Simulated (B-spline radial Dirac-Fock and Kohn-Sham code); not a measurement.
X-ray lines that fill the 3d5/2 vacancy in Bk³⁺

System: the Bk³⁺ ion in the configuration 1s2 2s2 2p6 3s2 3p6 3d10 4s2 4p6 4d10 4f14 5s2 5p6 5d10 5f8 6s2 6p6.

Method: independent-particle radiative and Coulomb Auger rates from relativistic LDA hole-state orbitals, with Dirac-Fock energies. Computed with a radial B-spline solver.

| line | multipole | energy (eV) | rate (s⁻¹) | share (%) |
| --- | --- | --- | --- | --- |
| Mζ1 (M5-N3) | E1 | 2875.0 | 9.31e+12 | 2.58 |
| Mα2 (M5-N6) | E1 | 3616.9 | 1.60e+13 | 4.42 |
| Mα1 (M5-N7) | E1 | 3631.8 | 3.13e+14 | 86.7 |
| M5-O3 | E1 | 3879.6 | 2.26e+12 | 0.624 |
| M5-P3 | E1 | 4113.2 | 3.78e+11 | 0.104 |
| M5-O6 | E1 | 4128.5 | 9.77e+11 | 0.270 |
| M5-O7 | E1 | 4130.0 | 1.90e+13 | 5.26 |

The listed lines hold 100.0 % of the radiative rate. The radiative width is 0.238 eV in the length form and 0.239 eV in the velocity form; the two differ because the transition energies are not eigenvalue differences of the potential that gave the orbitals.
